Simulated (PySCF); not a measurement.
Work out the structure from these simulated measurements.

Formula: C6H5N.

| Quantity | Value |
| --- | --- |
| Rotational structure | rotational constants A, B, C: 8.443, 1.946, 1.597 GHz [GFN2-xTB] |
| Dipole | 4.67 D [CAM-B3LYP/def2-SVPD] |
| 1H NMR | chemical shifts (computed TMS as zero) by class: 7.50 (1 H), 6.98 (1 H), 6.92 (1 H), 3.32 (2 H) ppm [GIAO PBE0/pcSseg-1] |
| 13C NMR | chemical shifts (computed TMS as zero) by class: 155.6 (1 C), 149.2 (1 C), 140.2 (1 C), 123.0 (1 C), 121.4 (1 C), 49.7 (1 C) ppm [GIAO PBE0/pcSseg-1] |
| Triplet | lowest triplet excitation (Tamm–Dancoff): 2.71 eV [TDA CAM-B3LYP/def2-SVPD] |
| Polarisability | 72.4 au [CAM-B3LYP/def2-SVPD] |
| UV, first state | lowest singlet excitation: 4.70 eV (264 nm, f = 0.218) [TDDFT CAM-B3LYP/def2-SVPD] |
| Couplings | largest of the computed one-bond spin–spin couplings (means over like bonds): 13C–1H +178.9, 13C–1H +176.2, 13C–1H +173.6, 13C–1H +136.3 (×2), 13C–13C +104.5, 13C–13C +75.4, 13C–13C +70.6, 13C–13C +55.5 Hz [B3LYP/pcJ-1, spin–dipole term left out] |

The electronic properties come from PySCF, for the isolated species, density fitting. Levels stand in brackets. Geometry: GFN2-xTB; no solvent, vibrations or thermal averaging. NMR values are class means; diastereotopic atoms form classes of their own.

Problem. Give a SMILES that accounts for the data.

Solution. Numbering: `[N:1]#[C:2][C:3]1=[CH:4][CH:5]=[CH:6][CH2:7]1`. Its formula, C6H5N, gives 5 degrees of unsaturation: 1 ring and 4 π bonds in the structure found. 6 carbons fall into 6 classes; from least to most shielded: alkene CH carbon [C4] (155.6 ppm), alkene CH carbon [C6] (149.2 ppm), alkene CH carbon [C5] (140.2 ppm), fully substituted alkene carbon [C3] (123.0 ppm), nitrile carbon [C2] (121.4 ppm), allylic carbon [C7] (49.7 ppm). Hydrogen classes from least to most shielded: 1 H on an alkene CH carbon, C4 (7.50 ppm), 1 H on an alkene CH carbon, C6 (6.98 ppm), 1 H on an alkene CH carbon, C5 (6.92 ppm), 2 H on an allylic carbon, C7 (3.32 ppm). The couplings run between: +178.9 Hz, alkene CH carbon [C6] and its hydrogen; +176.2 Hz, alkene CH carbon [C4] and its hydrogen; +173.6 Hz, alkene CH carbon [C5] and its hydrogen; +136.3 Hz, allylic carbon [C7] and its hydrogen (with 1 like pair); +104.5 Hz, nitrile carbon [C2] and fully substituted alkene carbon [C3]; +75.4 Hz, fully substituted alkene carbon [C3] and alkene CH carbon [C4]; +70.6 Hz, alkene CH carbon [C5] and alkene CH carbon [C6]; +55.5 Hz, alkene CH carbon [C4] and alkene CH carbon [C5]. S1 is mainly HOMO→LUMO (weight 0.97); the largest Löwdin shares of the orbital it empties are 0.22 on an alkene CH carbon, 0.21 on the fully substituted alkene carbon and 0.14 on each of 2 atoms of one kind (alkene CH carbon), of the orbital it fills 0.20 on an alkene CH carbon, 0.17 on an alkene CH carbon, 0.16 on the fully substituted alkene carbon and 0.11 on an alkene CH carbon. The optimised geometry has point group Cs and is an asymmetric top. Structure: cyclopentadienecarbonitrile (`N#CC1=CC=CC1`). Computed isomers that give other values at the same levels: `[H]/N=C1/C=C(C#C)C1` (13C chemical shifts (computed TMS as zero) by class: 170.9 (1 C), 154.1 (1 C), 148.9 (1 C), 109.8 (1 C), 81.6 (1 C), 49.6 (1 C) ppm); `CC#C/C=C/C#N` (rotational constant A: 32.721 GHz; this holds for the one conformer computed); `C/C=C/C#CC#N` (13C chemical shifts (computed TMS as zero) by class: 163.9 (1 C), 113.2 (1 C), 111.8 (1 C), 84.3 (1 C), 73.8 (1 C), 24.0 (1 C) ppm). The assignments are read from this structure; whether some other isomer fits the data as well wasn't checked.

Timing: 6 timed runs behind this (inputs of 12 atoms) took 14 to 40 s of wall time each (median 23 s), on one thread of Arm Neoverse N1 or Intel Xeon at 2.5 GHz (where recorded). Of these: TDDFT CAM-B3LYP/def2-SVPD, 21 s; PBE0/pcSseg-1 NMR shielding (3 runs), 14 to 30 s each; B3LYP/pcJ-1 indirect spin-spin coupling, 40 s. The times give a sense of scale, and aren't a controlled comparison. Some hosts were shared with other jobs, which can slow a run.
